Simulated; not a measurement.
Species: Ce IV. Configuration: [Xe] 4f1. Calculated with a radial shooting solver on a logarithmic mesh with Libxc functionals: scalar-relativistic Kohn-Sham, PBE, spin-unpolarised, spherical densities, finite nucleus; Fermi nuclear charge, rms radius 4.8771 fm.

Local quantities along the radius. ELF = 1/(1 + alpha^2) is the electron localisation function; alpha = (tau - tau_W)/tau_unif compares the Pauli kinetic energy density with that of the uniform gas. tau is taken from the large components.

r (bohr),ELF,alpha
0.0008655,0.999,0.02390
0.0009916,0.999,0.02386
0.001145,0.999,0.02394
0.001312,0.999,0.02416
0.001503,0.999,0.02454
0.001736,0.999,0.02513
0.001989,0.999,0.02590
0.002297,0.999,0.02699
0.002632,0.999,0.02833
0.003015,0.999,0.03005
0.003482,0.999,0.03237
0.003989,0.999,0.03519
0.00457,0.999,0.03879
0.005278,0.998,0.04375
0.006047,0.998,0.04991
0.006928,0.997,0.05807
0.008001,0.995,0.06983
0.009167,0.993,0.08523
0.01059,0.988,0.1084
0.01213,0.981,0.1403
0.0139,0.966,0.1871
0.01605,0.936,0.2625
0.01839,0.879,0.3716
0.02106,0.778,0.5346
0.02433,0.621,0.7813
0.02787,0.466,1.071
0.03193,0.359,1.337
0.03688,0.323,1.449
0.04225,0.363,1.324
0.04879,0.474,1.053
0.0559,0.603,0.8107
0.06405,0.702,0.6508
0.07397,0.747,0.5820
0.08474,0.726,0.6147
0.09709,0.632,0.7631
0.1121,0.470,1.063
0.1285,0.350,1.361
0.1484,0.347,1.372
0.17,0.465,1.073
0.1947,0.627,0.7709
0.2249,0.737,0.5968
0.2577,0.753,0.5722
0.2952,0.658,0.7204
0.3409,0.395,1.239
0.3906,0.209,1.945
0.4475,0.256,1.704
0.5168,0.535,0.9324
0.5921,0.727,0.6132
0.6838,0.754,0.5714
0.7834,0.663,0.7134
0.8975,0.469,1.063
1.036,0.294,1.550
1.188,0.296,1.542
1.361,0.476,1.049
1.571,0.700,0.6539
1.8,0.787,0.5203
2.062,0.773,0.5415
2.382,0.660,0.7172
2.729,0.444,1.118
3.151,0.182,2.121
3.611,0.045,4.612
4.137,0.007,12.21
4.777,0.001,44.19
5.473,0.000,198.0

On this mesh the ELF has minima near r = 0.037, 0.15, 0.39, 1.0 bohr, which separate the shells, and maxima near 0.074 (0.75), 0.26 (0.75), 0.68 (0.75), 1.8 (0.79).

Cost: the calculation behind this took 0.15 s of wall time on one thread of Intel Xeon Platinum 8488C. The host was shared with other jobs.
